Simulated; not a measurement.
Born–Oppenheimer molecular dynamics of ClH8NSi2 (12 atoms, charge 0, multiplicity 1). It starts from a rough guess of a transition structure, not a stationary point.

Method: UKS PBE0/STO-3G.

| Item | Value |
| --- | --- |
| ensemble | NVE (velocity Verlet) |
| time step | 0.5 fs |
| steps asked | 150 |
| starting velocities drawn for | 100 K |
| seed | 484488 |

First frame:

```xyz
12
Properties=species:S:1:pos:R:3
Si -1.163 0.157 0.393
N 0.331 -1.249 0.967
H -1.480 0.235 1.821
H -1.998 1.289 -0.095
Cl -2.145 -1.370 -0.537
H 0.967 -0.577 0.004
Si 0.844 0.985 -1.029
H 0.188 -2.232 0.764
H 0.808 -1.162 1.857
H 0.746 0.590 -2.435
H 2.294 0.906 -0.732
H 0.608 2.428 -0.979
```

**Question.** What does the run give?

**Answer.** All steps were run.

```yaml
steps_done: 150
time_covered: 75 fs
mean_temperature_over_the_second_half: 1378 K
spread_of_the_potential_energy_over_the_second_half: 33.7 meV per atom
mean_potential_energy_of_the_second_half_above_the_start: -138.4 meV per atom
```

The conserved energy stayed within 2.6 meV per atom of its start (net change 0.21 meV per atom), so there is no drift, though single steps change it by up to 26 meV in the whole system, a sign of fast motions only just resolved. The system heated up, since it started high on the potential surface and ran downhill. A run of 0.075 ps of so small a system gives no equilibrium averages. The orbitals stay closed-shell, which can raise the energy where a bond breaks towards radicals; this wasn't checked here. Limits of this set-up: minimal basis.

**Question.** What happens to the structure?

**Answer.** The step under study would form Si1–Si7, N2–H6 and break Si1–N2, H6–Si7. These pairs go: Si1–Si7 2.59 → 2.34 Å, N2–H6 1.33 → 1.06 Å, Si1–N2 2.13 → 3.62 Å, H6–Si7 1.88 → 4.25 Å. In the last frame they stand as after the step (other bonds may differ from the relaxed reactants and products). It ends as ClH5Si2 + H3N. Pairs count as bonded within 1.25 times the sum of covalent radii (0.12 Å more for H–H). This is one draw of velocities; another would differ in detail.

**Question.** How do temperature and energy run in time?

**Answer.** 
```csv
time (fs),T (K),potential energy less start (eV),conserved less start (meV/atom)
0.0,100,0.000,0.00
6.0,681,-0.750,0.15
12.0,1152,-1.364,-0.41
18.0,1663,-2.027,-0.53
24.0,1378,-1.660,-0.71
30.0,901,-1.042,-0.51
36.0,1060,-1.248,-0.56
42.0,1417,-1.707,-0.43
48.0,1848,-2.280,-1.69
54.0,1517,-1.859,-2.27
60.0,722,-0.802,0.14
66.0,1409,-1.706,-1.19
72.0,1762,-2.163,-1.15
```

The run took 8 min on 1 thread of Intel(R) Xeon(R) CPU @ 2.60GHz (Ice Lake), on a shared host, peak memory 0.17 GiB.
